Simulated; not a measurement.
The same ligand exchange along the group B, Al, Ga, In.

Gas-phase electronic energies from the program, PBE0-D4/def2-TZVP geometries. CCSD(T)/CBS is the MP2 limit (def2-TZVPP, def2-QZVPP) plus CCSD(T) − MP2 in def2-TZVPP, frozen cores. This one scheme is used for every species. Functionals use def2-TZVPP. Elements past krypton have def2 core potentials. For Ga, In outer-core shells are correlated without core-valence functions, which leaves a few kJ/mol of doubt a bond. Scalar relativity is left out up to krypton. Each species was taken in one conformer, which may not be the lowest.

```tsv
reaction	ωB97M-V (eV)	r2SCAN-D4 (eV)	revPBE-D4 (eV)	CCSD(T)/def2-SVP (eV)	CCSD(T)/CBS(def2) (eV)
`NB(F)F` + CH₃NH₂ → `CNB(F)F` + NH₃	-0.08	-0.09	-0.09	-0.08	-0.10
`[NH2][Al]([F])[F]` + CH₃NH₂ → `C[NH][Al]([F])[F]` + NH₃	0.02	0.02	0.00	0.00	0.01
`[NH2][Ga]([F])[F]` + CH₃NH₂ → `C[NH][Ga]([F])[F]` + NH₃	0.00	-0.02	-0.03	-0.03	-0.03
`[NH2][In]([F])[F]` + CH₃NH₂ → `C[NH][In]([F])[F]` + NH₃	0.05	0.04	0.03	0.01	0.01
```

Largest T1 diagnostic: 0.016, for `[NH2][In]([F])[F]`.

Wall-clock times of runs on species here: PBE0-D4/def2-TZVP vibrational analysis (10 runs), 7.5 s to 3.8 min each. They ran on 2 to 4 threads of various AMD EPYC and Arm Neoverse processors (where recorded). Some shared hosts; development build.
